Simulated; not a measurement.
The plutonium ion Pu4+, configuration [Rn] 5f4.

Method: scalar-relativistic Kohn-Sham, BLYP, spin-unpolarised, spherical densities, point nucleus; computed with a radial shooting solver on a logarithmic mesh with Libxc functionals.

Energy parts (hartree):
part                       energy
total                 -29569.5936
kinetic                35164.6481
electron-nucleus      -75069.4121
Hartree                10825.7911
exchange-correlation    -490.6206

Orbitals (lengths in bohr, moments of r in powers of bohr):
orbital  occ.  eigenvalue (hartree)   <1/r>
1s          2             -4500.481   128.1
2s          2             -849.7030   30.17
2p          6             -700.1001   24.83
3s          2             -217.1971   11.09
3p          6             -175.9205   9.598
3d         10             -141.4631   8.882
4s          2             -57.20084   4.846
4p          6             -43.73992   4.233
4d         10             -30.65783   3.824
4f         14             -16.94076   3.484
5s          2             -14.02545   2.203
5p          6              -9.81106   1.894
5d         10              -5.49223   1.581
6s          2              -3.28724  0.9600
6p          6              -2.22768  0.7769
5f          4              -1.57511   1.066

The highest occupied level is 5f at -42.861 eV. Summed over all electrons, <r^2> = 47.04 bohr^2, which gives a Langevin (diamagnetic) susceptibility term of -37.3 x 10^-6 cm^3/mol. For comparison, the ionisation energy in NIST's Atomic Spectra Database is 49 eV (theoretical). In exact Kohn-Sham theory the highest level is minus the ionisation energy, but local and semilocal functionals leave it too shallow, through self-interaction and a potential that decays too fast; potentials with the right tail come closer.

Beside tabulated values, note that spin-unpolarised runs miss the spin-polarisation part of the exchange energy of open shells, and scalar-relativistic runs lack spin-orbit coupling.

Cost: the calculation behind this took 0.25 s (wall time) on one thread (processor not recorded).
